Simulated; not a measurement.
Basis sets compared for Be(nPr)2 (C6H14Be). Total charge 0; singlet. Geometry PBE-D4/def2-SVP. The program on 4 threads of Intel Xeon 6975P-C on a shared host; times are rough, and most runs start from earlier orbitals.

```xyz
21

Be    0.001   -0.002   -0.001
C     1.642    0.390    0.082
C     2.142    1.101    1.359
C     3.640    1.418    1.342
C    -1.639   -0.393   -0.083
C    -2.143   -1.101   -1.360
C    -3.641   -1.416   -1.340
H     1.900    1.018   -0.807
H     2.237   -0.544   -0.070
H     1.914    0.477    2.253
H     1.574    2.046    1.513
H     3.898    2.077    0.486
H     3.971    1.928    2.271
H     4.242    0.491    1.233
H    -2.234    0.541    0.073
H    -1.897   -1.023    0.806
H    -1.576   -2.046   -1.518
H    -1.916   -0.475   -2.253
H    -4.242   -0.488   -1.229
H    -3.975   -1.923   -2.270
H    -3.898   -2.076   -0.486
```

Another isomer (singlet) lies 0.33 eV lower at PBE0-D4/def2-TZVP; other spin states weren't run for this one.

Binding counts from free atoms (Be singlet, C triplet, H doublet) in the same basis, without a counterpoise term.

| level | functions | energy (Eh) | HOMO (eV) | LUMO (eV) | binding per atom (eV) | wall time |
| --- | --- | --- | --- | --- | --- | --- |
| HF/STO-3G | 49 | -247.0450 | -9.25 | 6.89 | 3.85 | 0.15 s |
| PBE-D4/def2-SVP | 163 | -251.2551 | -6.10 | -0.63 | 4.09 | 0.9 s |
| PBE0-D4/def2-SVP | 163 | -251.3153 | -7.45 | 0.18 | 4.05 | 1.1 s |

Task: Estimate the rows for HF/def2-TZVP, PBE-D4/def2-TZVP (with forces), PBE0-D4/def2-TZVP.

Result: 
```tsv
level	functions	energy (Eh)	HOMO (eV)	LUMO (eV)	binding per atom (eV)	wall time
HF/def2-TZVP	289	-250.0739	-10.54	1.70	3.04	1.4 s
PBE-D4/def2-TZVP (with forces)	289	-251.5266	-6.12	-0.68	4.05	1.9 s
PBE0-D4/def2-TZVP	289	-251.5792	-7.41	0.12	4.01	2.3 s
```
